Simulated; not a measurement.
```yaml
crystal:
  periodic: [false, false, false]
  atoms:
    - {symbol: Cu, position_ang: [-0.237885, 0.151187, 1.792910]}
    - {symbol: P, position_ang: [0.171492, -0.146616, 3.794805]}
    - {symbol: H, position_ang: [-0.698513, -0.889426, 4.575509]}
    - {symbol: H, position_ang: [-0.120715, 1.127407, 4.630457]}
    - {symbol: H, position_ang: [1.116662, -0.449070, 4.926256]}
    - {symbol: C, position_ang: [0.068436, -0.032650, -0.030616]}
    - {symbol: C, position_ang: [-1.128929, -0.098116, -1.222490]}
    - {symbol: C, position_ang: [-1.560464, -0.154722, -2.632504]}
    - {symbol: C, position_ang: [-0.025580, 0.138766, -2.814614]}
    - {symbol: C, position_ang: [1.225609, 0.031583, -2.160022]}
    - {symbol: C, position_ang: [1.049249, 0.074248, -0.935447]}
    - {symbol: H, position_ang: [-2.061039, -0.208526, -0.620776]}
    - {symbol: H, position_ang: [-2.224597, 0.039817, -2.873474]}
    - {symbol: H, position_ang: [0.002979, -0.197320, -4.276987]}
    - {symbol: H, position_ang: [2.211002, 0.273560, -2.647025]}
    - {symbol: H, position_ang: [2.576426, 0.213146, -0.173784]}
basis:
  gaussian: {orbitals: STO-3G, nuclear_model: gaussian}
hamiltonian: {xc: {name: B3LYP}, dispersion: d4}
output: {forces: true}
```

```sh
$ dft run in.yaml --threads 4 --pin off --events-out ev --progress --plain --max-ram 4787MiB
```

Output, abridged:

```
Functional definition: B3LYP
794 factors; integrals over basis functions are off by at most 6.1e-4 eV
mean field evaluation 1: about -58725.5631 eV, gradient 2.7e2 eV
mean field evaluation 2: about -58179.6899 eV, gradient 2.6e2 eV
mean field evaluation 4: about -58920.6359 eV, gradient 4.3e2 eV
mean field evaluation 8: about -58920.6343 eV, gradient 4.3e2 eV
mean field evaluation 16: about -59560.0209 eV, gradient 3.2e1 eV
mean field evaluation 32: about -59563.0483 eV, gradient 2.2e-1 eV
mean field evaluation 64: about -59563.0492 eV, gradient 2.9e-2 eV
mean field -59563.04840984 eV, -2188.9016557775 hartree, gradient 1.2e-6 eV, S^2 0.000000; 5 other end points of the search recorded, 0 dependent functions left out
reference -59563.04867793 eV, -2188.9016656296 hartree; 44, 44 occupied and 21, 21 virtual orbitals, 794 factors
Total energy: -59563.82280606 eV, -2188.9301143136 hartree
Atom 0 at    -0.237885     0.151187     1.792910 Å, force     0.750625    -0.720628    -5.379361 eV/Å
Atom 1 at     0.171492    -0.146616     3.794805 Å, force     0.158358     2.636131     4.958277 eV/Å
Atom 2 at    -0.698513    -0.889426     4.575509 Å, force    -1.177314    -0.572119    -0.493333 eV/Å
Atom 3 at    -0.120715     1.127407     4.630457 Å, force     0.238959    -1.942685    -2.060975 eV/Å
Atom 4 at     1.116662    -0.449070     4.926256 Å, force     0.553946     0.032548    -2.127060 eV/Å
Atom 5 at     0.068436    -0.032650    -0.030616 Å, force    -5.663975     0.188140     1.432283 eV/Å
Atom 6 at    -1.128929    -0.098116    -1.222490 Å, force    -7.493886    -1.407055     4.429733 eV/Å
Atom 7 at    -1.560464    -0.154722    -2.632504 Å, force    50.335882    -9.264076    21.957667 eV/Å
Atom 8 at    -0.025580     0.138766    -2.814614 Å, force    -3.713974    -3.649845   -14.236600 eV/Å
Atom 9 at     1.225609     0.031583    -2.160022 Å, force     0.340327     1.412825   -11.568470 eV/Å
Atom 10 at     1.049249     0.074248    -0.935447 Å, force    11.074213     0.764730    15.871665 eV/Å
Atom 11 at    -2.061039    -0.208526    -0.620776 Å, force    -0.052517     0.266969     0.685425 eV/Å
Atom 12 at    -2.224597     0.039817    -2.873474 Å, force   -40.386444    11.377572   -15.801383 eV/Å
Atom 13 at     0.002979    -0.197320    -4.276987 Å, force     1.267761     2.056670     4.796845 eV/Å
Atom 14 at     2.211002     0.273560    -2.647025 Å, force    -1.266018    -0.737438    -0.082118 eV/Å
Atom 15 at     2.576426     0.213146    -0.173784 Å, force    -4.965944    -0.441740    -2.382597 eV/Å
Dipole moment:     0.189905    -0.079969     0.680936 e Å
```

Run time 7.5 s (4 threads of Intel Xeon on a shared host).

B3LYP takes the VWN-RPA correlation. The restricted singlet is unstable towards broken spin symmetry in Hartree–Fock (as tested in another run); at RKS B3LYP-D4/STO-3G this wasn't settled.
